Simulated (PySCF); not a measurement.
C2H6BNO2, SMILES C=COB(N)O. Atoms are numbered in the order given.

```xyz
12

C      1.2344     0.5832    -1.7419
C      1.5436     0.2828    -0.4635
O      0.7052     0.2111     0.5961
B     -0.6377    -0.1814     0.5860
N     -1.1945    -0.9175    -0.4923
O     -1.3239     0.1894     1.7208
H      0.2076     0.8132    -2.0621
H      2.0395     0.6351    -2.4875
H      2.5917     0.0981    -0.1650
H     -2.1405    -1.2918    -0.5048
H     -0.6234    -1.2037    -1.2873
H     -2.2434    -0.1219     1.7191
```
Charge 0, spin multiplicity 1.

Geometry: PBE-D3(BJ)/def2-SVP. This is a generated structure with no PubChem entry under its InChIKey; it may be hypothetical. The values are those of a single conformer.

All values below come from ωB97X/def2-TZVP (PySCF).

ESP charges are fitted to the potential on shells at 1.4 to 2.0 van der Waals radii. Atomic charges (e):

```csv
atom,Mulliken,ESP fit,meta-Löwdin
C1,-0.39,-0.67,-0.36
C2,0.07,0.19,0.12
O3,-0.31,-0.35,-0.38
B4,0.42,0.85,0.49
N5,-0.57,-1.18,-0.53
O6,-0.44,-0.71,-0.54
H7,0.15,0.26,0.12
H8,0.13,0.21,0.13
H9,0.13,0.11,0.12
H10,0.23,0.44,0.24
H11,0.26,0.42,0.25
H12,0.32,0.44,0.34
```

Computed Mayer and Wiberg (Löwdin basis) orders of the bonds:
```json
[
 {"bond": "C1–C2", "Mayer": "1.82", "Wiberg": "2.17"},
 {"bond": "C2–O3", "Mayer": "1.07", "Wiberg": "1.56"},
 {"bond": "O3–B4", "Mayer": "1.11", "Wiberg": "1.64"},
 {"bond": "B4–N5", "Mayer": "1.24", "Wiberg": "1.77"},
 {"bond": "B4–O6", "Mayer": "1.30", "Wiberg": "1.94"},
 {"bond": "C1–H7", "Mayer": "0.97", "Wiberg": "0.89"},
 {"bond": "C1–H8", "Mayer": "0.97", "Wiberg": "0.89"},
 {"bond": "C2–H9", "Mayer": "0.97", "Wiberg": "0.85"},
 {"bond": "N5–H10", "Mayer": "0.92", "Wiberg": "0.91"},
 {"bond": "N5–H11", "Mayer": "0.91", "Wiberg": "0.89"},
 {"bond": "O6–H12", "Mayer": "0.88", "Wiberg": "0.95"}
]
```
